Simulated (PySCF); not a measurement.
NQR parameters of Hg(vinyl)2, C$_{4}$H$_{6}$Hg

Geometry:
```tsv
atom	x (Å)	y (Å)	z (Å)
Hg1	-0.278	-0.075	0.004
C2	-0.258	-0.064	2.082
C3	0.480	-0.883	2.840
H4	-0.896	0.665	2.602
H5	1.149	-1.642	2.417
H6	0.454	-0.837	3.936
C7	-0.296	-0.080	-2.074
C8	0.021	0.973	-2.837
H9	-0.594	-1.004	-2.589
H10	0.330	1.938	-2.419
H11	-0.012	0.923	-3.933
```

Calculated values (PySCF integrals, density fitting): field gradients with picture change, PBE0/pcSseg-1 (x2c-TZVPall-2c with s functions decontracted on Hg), 2c X2C, spin–orbit coupling included (SNSO), isolated molecule, finite nuclei, PBE0-D3(BJ)/def2-SVP geometry.

Quadrupole moments (barn): 201Hg 0.387. Density functionals give field gradients at transition metals only roughly, most of all for d10 centres.

**Question.** Give Vzz, the asymmetry η and eQq/h.

**Answer.** 
```csv
nucleus,atoms,Vzz (au),η,eQq/h (MHz)
201Hg,Hg1,-14.884,0.05,-1353.4
```

**Question.** Where would the pure NQR of 201Hg at Hg1 lie?

**Answer.** I = 3/2: ν = ½|eQq/h|(1 + η²/3)^½ = 677 MHz, an estimate for the free molecule; solids mostly lie some per cent lower.

**Question.** What do the heavy atoms' gradients become without picture change?

**Answer.** 
| atoms | with picture change | without |
| --- | --- | --- |
| Hg1 | -14.884 | -18.596 |

Vzz in au. Without picture change the untransformed operator acts on decoupled orbitals, whose amplitude near the nucleus is too large.

Cost: the PySCF run behind this (11 atoms in its input) needed 5.1 min of wall time on one thread of Arm Neoverse V1, with a peak memory of 1.5 GiB. The host was shared with other jobs.
